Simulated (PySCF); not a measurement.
Compound: C₁₀H₁₀O₂.
Atom-mapped SMILES: `[O:1]=[C:2]([OH:3])[c:4]1[cH:5][cH:6][c:7]([CH:8]2[CH2:9][CH2:10]2)[cH:11][cH:12]1` (hydrogens: H13 on O3; H14 on C5; H15 on C6; H16 on C8; H17, H18 on C9; H19, H20 on C10; H21 on C11; H22 on C12)

Computed by this run: PySCF 2.14.0, PBE0-D3(BJ)/def2-SVP geometry optimisation, gas phase; density fitting, grid level 1; the optimiser is geomeTRIC in internal coordinates, started from a GFN2-xTB structure.

Step 0: E = -14600.3296 eV
```
atom  x, y, z in Å  |  force x, y, z in eV/Å
O1      3.9002   -0.3332   -1.8324   -0.121   0.012  -0.010
C2      3.4790   -0.1971   -0.7092    0.690  -0.053  -0.213
O3      4.3065   -0.1177    0.3491   -0.182   0.038   0.290
C4      2.0532   -0.1024   -0.3468    0.146   0.001   0.098
C5      1.6398    0.0541    0.9743    0.072  -0.022  -0.170
C6      0.2954    0.1375    1.2693   -0.122  -0.004  -0.061
C7     -0.6705    0.0682    0.2654   -0.195   0.020   0.120
C8     -2.0970    0.1611    0.6294   -0.143  -0.026  -0.311
C9     -3.1451   -0.6272   -0.1164    0.108   0.458   0.130
C10    -3.0886    0.8534   -0.2726    0.073  -0.422   0.223
C11    -0.2467   -0.0882   -1.0544    0.059   0.008   0.079
C12     1.0953   -0.1725   -1.3573    0.159   0.004   0.072
H13     5.2249   -0.1864    0.0466   -0.225  -0.017  -0.237
H14     2.3767    0.1092    1.7598    0.327   0.021   0.324
H15    -0.0189    0.2588    2.2962   -0.141   0.050   0.424
H16    -2.2597    0.2797    1.6943   -0.110   0.040   0.337
H17    -2.8189   -1.2476   -0.9368    0.228  -0.279  -0.401
H18    -3.9524   -1.0556    0.4580   -0.365  -0.175   0.295
H19    -3.8567    1.4516    0.1936   -0.351   0.259   0.251
H20    -2.7235    1.2637   -1.2015    0.248   0.167  -0.448
H21    -0.9706   -0.1449   -1.8536   -0.320  -0.026  -0.360
H22     1.4290   -0.2938   -2.3768    0.166  -0.053  -0.432
```

Step 1: E = -14600.3654 eV
```
atom  x, y, z in Å  |  force x, y, z in eV/Å
O1      3.9120   -0.2002   -1.8408    0.058  -0.012   0.024
C2      3.4997   -0.1765   -0.7075   -0.165  -0.064  -0.011
O3      4.3060   -0.3211    0.3546    0.035  -0.009  -0.048
C4      2.0715   -0.0352   -0.3366    0.013  -0.010  -0.032
C5      1.6497    0.1279    0.9854    0.055  -0.007   0.049
C6      0.2938    0.2023    1.2787   -0.023   0.025   0.073
C7     -0.6748    0.1096    0.2711    0.006   0.002  -0.021
C8     -2.1121    0.1677    0.6286    0.006   0.016   0.083
C9     -3.1321   -0.6666   -0.1052   -0.031  -0.103  -0.030
C10    -3.1247    0.8106   -0.2851   -0.030   0.090  -0.055
C11    -0.2367   -0.0434   -1.0540   -0.070   0.005  -0.046
C12     1.1147   -0.1092   -1.3550    0.048  -0.001  -0.047
H13     5.1902   -0.4723   -0.0109    0.060   0.077   0.037
H14     2.3935    0.1978    1.7818   -0.024  -0.034  -0.014
H15    -0.0278    0.3300    2.3164    0.010  -0.003  -0.028
H16    -2.2889    0.2989    1.7010    0.002  -0.004  -0.036
H17    -2.7663   -1.2954   -0.9236   -0.008   0.029   0.030
H18    -3.9334   -1.1220    0.4839    0.022   0.016  -0.012
H19    -3.9219    1.4001    0.1771    0.027  -0.014  -0.007
H20    -2.7563    1.2214   -1.2307   -0.005  -0.020   0.035
H21    -0.9652   -0.1199   -1.8667    0.025   0.013   0.025
H22     1.4604   -0.2338   -2.3842   -0.011   0.007   0.030
```

Problem. Estimate the geometry and energy of step 2. (The exact step hangs on the optimiser's Hessian estimate; all steps are aligned on step 1, rigid shifts and turns removed.)

Solution. E = -14600.3740 eV, largest force 0.284 eV/Å
```
atom  x, y, z in Å  |  force x, y, z in eV/Å
O1      3.9235   -0.2110   -1.8354   -0.137  -0.097  -0.117
C2      3.4969   -0.1934   -0.7074    0.187   0.213  -0.018
O3      4.3205   -0.2485    0.3508   -0.064  -0.036   0.149
C4      2.0658   -0.0818   -0.3384    0.067  -0.127   0.007
C5      1.6476    0.0762    0.9861   -0.011   0.004   0.011
C6      0.2923    0.1659    1.2812    0.003  -0.005  -0.014
C7     -0.6769    0.0890    0.2717    0.000   0.001   0.000
C8     -2.1136    0.1729    0.6294    0.004   0.004   0.011
C9     -3.1485   -0.6448   -0.1043   -0.007  -0.017  -0.008
C10    -3.1132    0.8330   -0.2876   -0.009   0.016  -0.011
C11    -0.2423   -0.0710   -1.0543   -0.007   0.008  -0.004
C12     1.1087   -0.1524   -1.3570    0.014   0.040   0.014
H13     5.2183   -0.3025   -0.0099   -0.044   0.008  -0.016
H14     2.3920    0.1323    1.7819    0.000  -0.011  -0.005
H15    -0.0271    0.2953    2.3185   -0.001  -0.004  -0.002
H16    -2.2890    0.3092    1.7002   -0.002   0.001  -0.002
H17    -2.7932   -1.2810   -0.9198    0.003   0.005  -0.002
H18    -3.9578   -1.0836    0.4849   -0.001   0.006   0.002
H19    -3.8982    1.4386    0.1725    0.001  -0.001   0.003
H20    -2.7353    1.2337   -1.2325    0.004  -0.005   0.001
H21    -0.9718   -0.1333   -1.8660    0.001   0.001   0.001
H22     1.4528   -0.2721   -2.3864    0.000  -0.006   0.000
```

The energy changes by -0.0085 eV. The first-order estimate −F·Δx gives -0.0198 eV and the mean of the old and new forces, exact on a quadratic surface, -0.0077 eV. The step makes an angle of 76° with the force vector and moves no atom by more than 0.172 Å.

What follows is the cost of the whole optimisation. Cost: about 11 min of CPU time on one thread; the machine was shared, so the figure is rough.
